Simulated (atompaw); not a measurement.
**PBE PAW (atompaw) dataset for Be (Z = 4), scalar-relativistic all-electron reference.**

beryllium (Be), PAW, made with atompaw 4.2.0.5 (PBE, scalar-relativistic). Core none, reference 1s2 2s2 2p0. Waves: 1s (bound): rc 0.40 bohr; 2s (bound): rc 0.85 bohr; 2p (bound, empty): rc 2.80 bohr; 2p channel at 2 Ry: rc 2.80 bohr. Local part: bessel scheme, radius 2.55 bohr. Core correction: none. Augmentation charge: sinc compensation charge, radius 2.30 bohr; PAW radius 2.80 bohr; waves and projectors: custom polynom2 7 10 vanderbiltortho.

All-electron outer shells of the reference configuration (PBE, scalar-relativistic, ld1.x):

```json
{"shell": "1s", "level (eV)": "-106.21", "outermost node (bohr)": "–", "outermost maximum (bohr)": "0.27"}
{"shell": "2s", "level (eV)": "-5.61", "outermost node (bohr)": "0.59", "outermost maximum (bohr)": "2.04"}
{"shell": "2p", "level (eV)": "-2.02", "outermost node (bohr)": "–", "outermost maximum (bohr)": "2.28"}
```

**Question.** Is a potential produced?

**Answer.** No. atompaw 4.2.0.5 stopped with "atompaw: The overlap operator has at least one negative eigenvalue!": the overlap operator built from these waves and projectors is not positive definite.

Time and hardware: the atompaw run behind this lasted 0.31 s of wall time on one thread (processor not recorded).
